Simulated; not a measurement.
`PP` + `[NH2][ZnH]` → `P[NH][ZnH]` + PH₃  (cleavage of the P–P bond)

Calculated with an electronic-structure code (gas phase, PBE0-D4/def2-TZVP geometries, no zero-point term in ΔE). CBS: MP2 limit from def2 TZ/QZ plus the TZ coupled-cluster correction, frozen cores. This one scheme is used for every species. DFT in def2-TZVPP. Scalar relativity is left out up to krypton. One conformer a species, not always the lowest.

CCSD(T)/CBS gives +0.16 eV.

(1) Another level gave +0.17 eV. Which?
A. HF/def2-TZVPP
B. r2SCAN0/def2-TZVPP
C. PBE-D4/def2-TZVPP
D. ωB97X-V/def2-TZVPP

Largest T1 diagnostic among the species: 0.016.

Answers

(1) B. r2SCAN0 0.17, ωB97X-V 0.11, PBE-D4 0.26, HF/def2-TZVPP -0.04 eV.

Leaving LDA and LC-ωPBE aside and taking each functional with its dispersion term where it has one, the values, not all of them listed here, spread over 0.20 eV, from BHLYP-D4 to PBE-D4. LDA lies −0.04 eV from PBE without D4. From BLYP to BHLYP (50 % exact exchange), in def2-TZVPP and without D4, ΔE moves by −0.12 eV. In def2-TZVPP, CCSD(T) changes the Hartree–Fock value by +0.16 eV (the triples alone add +0.03 eV) and MP2 by +0.18 eV.

Wall-clock times of runs on species here (4 to 7 atoms): PBE-D4/def2-TZVPP single point (4 runs), 0.7 to 3 s each; PBE0-D4/def2-TZVP vibrational analysis (4 runs), 8.5 to 95 s each. They ran on 2 threads of Arm Neoverse V1 (where recorded). Some hosts were shared, so the times are rough. The program was a development build.
